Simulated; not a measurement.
An input meant for CH26Sn15, a nanocrystal cut from the lattice of tin (1 of the caps CH3) (charge 0, singlet; atoms displaced at random, 0.08 Å in each coordinate).

```yaml
crystal:
  periodic: [false, false, false]
  atoms:
    - {symbol: Sn, position_ang: [-4.964390, 2.053181, 0.225439]}
    - {symbol: Sn, position_ang: [1.652011, -4.563837, -0.025474]}
    - {symbol: Sn, position_ang: [-1.650440, -1.197294, -0.011527]}
    - {symbol: Sn, position_ang: [-1.611447, 1.918145, 3.301306]}
    - {symbol: Sn, position_ang: [1.782199, -1.320759, 3.176477]}
    - {symbol: Sn, position_ang: [1.769214, 1.808350, 0.028653]}
    - {symbol: Sn, position_ang: [-1.596919, 5.394498, 0.091215]}
    - {symbol: Sn, position_ang: [5.113488, -1.245417, 0.070835]}
    - {symbol: Sn, position_ang: [-3.278034, 0.215563, -1.655702]}
    - {symbol: Sn, position_ang: [-3.135261, 3.570753, 1.562102]}
    - {symbol: Sn, position_ang: [0.043334, -3.051214, -1.604119]}
    - {symbol: Sn, position_ang: [3.501987, -2.950622, 1.541269]}
    - {symbol: Sn, position_ang: [0.126403, 3.788003, -1.639572]}
    - {symbol: Sn, position_ang: [3.433239, 0.534416, -1.442113]}
    - {symbol: Sn, position_ang: [-0.016440, 0.367153, 1.651920]}
    - {symbol: C, position_ang: [-1.421326, -4.289901, -2.794011]}
    - {symbol: H, position_ang: [-5.949351, 2.921467, -1.008293]}
    - {symbol: H, position_ang: [-5.794630, 1.089500, 1.072027]}
    - {symbol: H, position_ang: [2.704305, -5.598087, -0.974256]}
    - {symbol: H, position_ang: [0.734997, -5.646226, 1.013724]}
    - {symbol: H, position_ang: [-2.484795, -2.284890, 1.174619]}
    - {symbol: H, position_ang: [-2.496771, 0.995975, 4.194797]}
    - {symbol: H, position_ang: [-0.722759, 2.986165, 4.359587]}
    - {symbol: H, position_ang: [0.790214, -2.193282, 4.317477]}
    - {symbol: H, position_ang: [2.661803, -0.326519, 4.359888]}
    - {symbol: H, position_ang: [2.616316, 2.746755, 1.102466]}
    - {symbol: H, position_ang: [-2.454015, 6.400728, -1.009184]}
    - {symbol: H, position_ang: [-0.609883, 6.217973, 0.937725]}
    - {symbol: H, position_ang: [6.040222, -2.338505, -0.933148]}
    - {symbol: H, position_ang: [6.033731, -0.455536, 1.087626]}
    - {symbol: H, position_ang: [-4.401282, -1.041574, -2.348287]}
    - {symbol: H, position_ang: [-2.466038, 1.223492, -2.688219]}
    - {symbol: H, position_ang: [-4.233560, 4.538544, 2.563396]}
    - {symbol: H, position_ang: [-1.891612, -3.727050, -3.392644]}
    - {symbol: H, position_ang: [-0.711386, -4.883796, -3.474754]}
    - {symbol: H, position_ang: [-2.049080, -5.030782, -2.172892]}
    - {symbol: H, position_ang: [0.931010, -1.989138, -2.682959]}
    - {symbol: H, position_ang: [4.258928, -4.018095, 2.593441]}
    - {symbol: H, position_ang: [-0.660949, 2.937186, -2.752696]}
    - {symbol: H, position_ang: [1.230691, 4.897729, -2.514588]}
    - {symbol: H, position_ang: [2.651781, -0.421208, -2.656815]}
    - {symbol: H, position_ang: [4.687092, 1.573425, -2.235690]}
basis:
  gaussian: {orbitals: def2-SVP, fitting: {mean_field: def2-universal-jkfit}}
total_charge: 3
magnetization: {spin_polarized: true, initial_magnetization: 1}
hamiltonian: {xc: {name: revPBE}, dispersion: d4}
scf: {omitted_lower_state_checks: [starts]}
```

```sh
$ dft run in.yaml --threads 2 --pin off --events-out ev --progress --plain --max-ram 20480MiB --backend cuda --devices 0, --max-vram 18GiB
```

Output, abridged:

```
Functional definition: revPBE
3813 factors; integrals over basis functions are off by at most 3.6e-1 eV
mean field evaluation 1: about -88902.7703 eV, gradient 5.3e1 eV
mean field evaluation 2: about -88546.3404 eV, gradient 1.5e2 eV
mean field evaluation 4: about -88839.4412 eV, gradient 8.3e1 eV
mean field evaluation 8: about -88921.8583 eV, gradient 6.5e0 eV
mean field evaluation 16: about -88922.5191 eV, gradient 1.8e-3 eV
mean field -88922.51912322 eV, -3267.8423039301 hartree, gradient 2.8e-6 eV, S^2 1.200830; 0 other end points of the search recorded, 0 dependent functions left out
reference -88922.51927887 eV, -3267.8423096502 hartree; 180, 179 occupied and 354, 355 virtual orbitals, 3813 factors
Total energy: -88926.46259776 eV, -3267.9872239465 hartree
Checks for a lower state left out: starts
```

(1) Something in this input is off. What?

Answers

(1) The charge is far from what the species holds (3 typed, 0 meant). The run converged. The result belongs to that input, not to the species as meant. The charge 3 doublet is spin-contaminated (final ⟨S²⟩ up to 1.20, 0.75 for a pure state).

Timing: the calculation behind this (42 atoms in its input) took 11 s of wall time on one NVIDIA H100 GPU, with 2 threads of AMD EPYC 7R13. The host and GPU were shared with other jobs. The program was a development build.
